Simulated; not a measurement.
Relaxation of Ge(OH)4 (intended: SMILES [OH][Ge]([OH])([OH])[OH]; flat 2D drawing taken as the geometry). Method: B3LYP (VWN5)/def2-TZVP, restricted as run.

Input:
```yaml
crystal:
  periodic: [false, false, false]
  atoms:
    - { symbol: O, position_ang: [1.2177, 1.4777, 0.0] }
    - { symbol: Ge, position_ang: [0.0001, 0.2601, 0.0] }
    - { symbol: O, position_ang: [-1.2176, -0.9576, 0.0] }
    - { symbol: O, position_ang: [-1.2176, 1.4777, 0.0] }
    - { symbol: O, position_ang: [1.2177, -0.9576, 0.0] }
    - { symbol: H, position_ang: [2.1402, 1.2305, 0.0] }
    - { symbol: H, position_ang: [-0.9701, -1.8809, 0.0] }
    - { symbol: H, position_ang: [-2.141, 1.2303, 0.0] }
    - { symbol: H, position_ang: [0.9705, -1.8804, 0.0] }
basis:
  gaussian: { orbitals: def2-TZVP }
hamiltonian:
  xc: b3lyp5
magnetization:
  spin_polarized: false
relax:
  f_tol: 0.004
  max_steps: 150
  escape_saddle: false
```

Output:

```
[...]
integrals: 0.12 GiB planned
1169 factors; their error is unknown
mean field: 1.07 GiB planned
mean field evaluation 1: about -64751.0972 eV, gradient 1.1e2 eV
mean field evaluation 2: about -64713.3811 eV, gradient 1.8e2 eV
mean field evaluation 4: about -64769.8066 eV, gradient 1.3e1 eV
mean field evaluation 8: about -64770.2736 eV, gradient 3.7e-1 eV
mean field evaluation 16: about -64770.2737 eV, gradient 6.7e-5 eV
mean field -64770.27372159 eV, -2380.2636564000 hartree, gradient 6.7e-5 eV, S^2 0.000000; 0 other end points of the search recorded, 0 dependent functions left out
the calculation of the forces begins
reference -64770.27393843 eV, -2380.2636643689 hartree; 34, 34 occupied and 162, 162 virtual orbitals, 1169 factors
relax step   1: F+E_penalty+E_count = -64770.27372159 eV  Δ(F+E_penalty+E_count) = +0.000e0 eV  max|allowed force component| = 2.771e0 eV/Å  Δτ_max = 0.0000 Å  (32 SCF iters, accepted)
these checks for a lower state are left out or cut short: starts, cluster_reference, orbital_swaps, neighbouring_geometries, increment
integrals: 0.12 GiB planned
1169 factors; their error is unknown
mean field: 1.06 GiB planned
mean field -64770.64054718 eV, -2380.2771369917 hartree, gradient 2.5e-5 eV, S^2 0.000000; 0 other end points of the search recorded, 0 dependent functions left out
the calculation of the forces begins
reference -64770.64076712 eV, -2380.2771450745 hartree; 34, 34 occupied and 162, 162 virtual orbitals, 1169 factors
relax step   2: F+E_penalty+E_count = -64770.64054718 eV  Δ(F+E_penalty+E_count) = -3.668e-1 eV  max|allowed force component| = 1.124e0 eV/Å  Δτ_max = 0.1091 Å  (34 SCF iters, accepted)
these checks for a lower state are left out or cut short: starts, cluster_reference, orbital_swaps, neighbouring_geometries, increment
integrals: 0.12 GiB planned
1169 factors; their error is unknown
mean field: 1.06 GiB planned
mean field evaluation 32: about -64770.7550 eV, gradient 2.2e-5 eV
mean field -64770.75503081 eV, -2380.2813441877 hartree, gradient 2.1e-5 eV, S^2 0.000000; 0 other end points of the search recorded, 0 dependent functions left out
the calculation of the forces begins
reference -64770.75525228 eV, -2380.2813523266 hartree; 34, 34 occupied and 162, 162 virtual orbitals, 1169 factors
relax step   3: F+E_penalty+E_count = -64770.75503081 eV  Δ(F+E_penalty+E_count) = -1.145e-1 eV  max|allowed force component| = 2.149e-1 eV/Å  Δτ_max = 0.0416 Å  (34 SCF iters, accepted)
these checks for a lower state are left out or cut short: starts, cluster_reference, orbital_swaps, neighbouring_geometries, increment
integrals: 0.12 GiB planned
1169 factors; their error is unknown
mean field: 1.06 GiB planned
mean field -64770.77053503 eV, -2380.2819139571 hartree, gradient 2.2e-5 eV, S^2 0.000000; 0 other end points of the search recorded, 0 dependent functions left out
the calculation of the forces begins
reference -64770.77075583 eV, -2380.2819220717 hartree; 34, 34 occupied and 162, 162 virtual orbitals, 1169 factors
relax step   4: F+E_penalty+E_count = -64770.77053503 eV  Δ(F+E_penalty+E_count) = -1.550e-2 eV  max|allowed force component| = 1.453e-1 eV/Å  Δτ_max = 0.0464 Å  (32 SCF iters, accepted)
these checks for a lower state are left out or cut short: starts, cluster_reference, orbital_swaps, neighbouring_geometries, increment
integrals: 0.12 GiB planned
1169 factors; their error is unknown
mean field: 1.06 GiB planned
mean field -64770.77257258 eV, -2380.2819888356 hartree, gradient 2.1e-5 eV, S^2 0.000000; 0 other end points of the search recorded, 0 dependent functions left out
the calculation of the forces begins
reference -64770.77279260 eV, -2380.2819969216 hartree; 34, 34 occupied and 162, 162 virtual orbitals, 1169 factors
relax step   5: F+E_penalty+E_count = -64770.77257258 eV  Δ(F+E_penalty+E_count) = -2.038e-3 eV  max|allowed force component| = 1.604e-1 eV/Å  Δτ_max = 0.0269 Å  (33 SCF iters, accepted)
these checks for a lower state are left out or cut short: starts, cluster_reference, orbital_swaps, neighbouring_geometries, increment
integrals: 0.12 GiB planned
1169 factors; their error is unknown
mean field: 1.05 GiB planned
mean field -64770.77339894 eV, -2380.2820192040 hartree, gradient 2.0e-5 eV, S^2 0.000000; 0 other end points of the search recorded, 0 dependent functions left out
the calculation of the forces begins
reference -64770.77361909 eV, -2380.2820272945 hartree; 34, 34 occupied and 162, 162 virtual orbitals, 1169 factors
relax step   6: F+E_penalty+E_count = -64770.77339894 eV  Δ(F+E_penalty+E_count) = -8.264e-4 eV  max|allowed force component| = 2.265e-2 eV/Å  Δτ_max = 0.0072 Å  (34 SCF iters, accepted)
these checks for a lower state are left out or cut short: starts, cluster_reference, orbital_swaps, neighbouring_geometries, increment
integrals: 0.12 GiB planned
1169 factors; their error is unknown
mean field: 1.06 GiB planned
mean field evaluation 64: about -64770.7734 eV, gradient 2.1e-5 eV
mean field -64770.77340807 eV, -2380.2820195393 hartree, gradient 2.1e-5 eV, S^2 0.000000; 0 other end points of the search recorded, 0 dependent functions left out
the calculation of the forces begins
reference -64770.77362823 eV, -2380.2820276301 hartree; 34, 34 occupied and 162, 162 virtual orbitals, 1169 factors
relax step   7: F+E_penalty+E_count = -64770.77340807 eV  Δ(F+E_penalty+E_count) = -9.127e-6 eV  max|allowed force component| = 3.080e-4 eV/Å  Δτ_max = 0.0009 Å  (36 SCF iters, accepted)
integrals: 0.12 GiB planned
1169 factors; their error is unknown
mean field: 1.06 GiB planned
mean field -64770.77340807 eV, -2380.2820195393 hartree, gradient 2.1e-5 eV, S^2 0.000000; 1 other end points of the search recorded, 0 dependent functions left out
the calculation of the forces begins
reference -64770.77362823 eV, -2380.2820276301 hartree; 34, 34 occupied and 162, 162 virtual orbitals, 1169 factors
Total energy: -64770.77362823 eV, -2380.2820276301 hartree
Atom 0 at     1.251748     1.552190     0.000000 Å, force    -0.000043     0.000080    -0.000000 eV/Å
Atom 1 at    -0.000033     0.287638     0.000000 Å, force    -0.000000     0.000032     0.000000 eV/Å
Atom 2 at    -1.332376    -0.950554     0.000000 Å, force    -0.000305     0.000083     0.000000 eV/Å
Atom 3 at    -1.252011     1.551996    -0.000000 Å, force     0.000041     0.000078    -0.000000 eV/Å
Atom 4 at     1.332501    -0.950348     0.000000 Å, force     0.000308     0.000084    -0.000000 eV/Å
Atom 5 at     2.119883     1.129064     0.000000 Å, force     0.000058    -0.000097     0.000000 eV/Å
Atom 6 at    -1.063266    -1.874542     0.000000 Å, force     0.000035    -0.000082    -0.000000 eV/Å
Atom 7 at    -2.120080     1.128735    -0.000000 Å, force    -0.000057    -0.000095     0.000000 eV/Å
Atom 8 at     1.063534    -1.874378    -0.000000 Å, force    -0.000037    -0.000083    -0.000000 eV/Å
Dipole moment:     0.000063    -0.800989    -0.000000 e Å
```

Vibrations at the relaxed geometry, end of the output:

```
Atom 0 at     1.251748     1.552190     0.000000 Å, force    -0.000043     0.000079     0.000000 eV/Å
Atom 1 at    -0.000033     0.287638     0.000000 Å, force    -0.000000     0.000035     0.000000 eV/Å
Atom 2 at    -1.332376    -0.950554     0.000000 Å, force    -0.000307     0.000084    -0.000000 eV/Å
Atom 3 at    -1.252011     1.551996     0.000000 Å, force     0.000043     0.000079    -0.000000 eV/Å
Atom 4 at     1.332501    -0.950348     0.000000 Å, force     0.000307     0.000084    -0.000000 eV/Å
Atom 5 at     2.119883     1.129064     0.000000 Å, force     0.000058    -0.000096     0.000000 eV/Å
Atom 6 at    -1.063266    -1.874542     0.000000 Å, force     0.000036    -0.000084     0.000000 eV/Å
Atom 7 at    -2.120080     1.128735     0.000000 Å, force    -0.000058    -0.000096    -0.000000 eV/Å
Atom 8 at     1.063534    -1.874378     0.000000 Å, force    -0.000036    -0.000084     0.000000 eV/Å
Dipole moment:     0.000062    -0.800989     0.000000 e Å
Vibrations: -187.15 200.36 263.04 316.64 321.68 392.60 440.58 520.32 543.55 579.86 646.96 721.53 730.17 819.13 985.73 990.46 1053.49 3798.58 3800.21 3822.39 3835.69 cm⁻¹, zero-point energy 1.536348 eV
```

Outcome: the intended bonds are there; first-order saddle, 187i cm⁻¹. The symmetry of the start probably held the run here. Following the imaginary mode down leads 39.7 kcal/mol lower, to a minimum (same bonds; S4). Bonds are judged by distance (1.2 times the sum of covalent radii, 1.32 for bridging hydrogen, 1.5 where pieces are held stiffly; atoms across a flat four-ring of two O, N, S or halogen bridges, and doubly bridged s-block atoms, are not joined).
